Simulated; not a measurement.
MgC₄⁺. Charge 1, multiplicity 2. Geometry PBE0-D4/def2-SVP; atoms count from 1.

Cartesian coordinates in Å:
```
Mg 0.7964 1.1687 -0.4869
C 0.2489 0.5258 1.5268
C -0.5168 -0.8258 -0.3876
C -0.1996 -0.4532 -1.5570
C -0.3289 -0.4155 0.9047
```

Another isomer (doublet) lies 0.24 eV lower at PBE0-D4/def2-TZVP; other spin states weren't run for this one.

(1) Estimate the Mulliken populations from the PBE0/def2-TZVP orbitals of the program.

(2) Where does the spin sit?

(3) And the Mayer bond orders between heavy atoms (over 0.3)?

## Answers

(1) 
```
atom  charge (e)  spin (α − β)
 Mg1        1.11         -0.06
  C2       -0.26          0.52
  C3        0.20          0.01
  C4       -0.26          0.52
  C5        0.20          0.01
```
Mulliken values depend strongly on the basis.

(2) Summed by element: Mg -0.06, C 1.06, of 1 unpaired in all. Largest on single atoms: C4 0.52, C2 0.52, Mg1 -0.06.

(3) Mg1–C2 0.53 (2.18 Å); Mg1–C4 0.53 (2.18 Å); C2–C5 2.08 (1.27 Å); C3–C4 2.08 (1.27 Å); C3–C5 1.21 (1.37 Å).
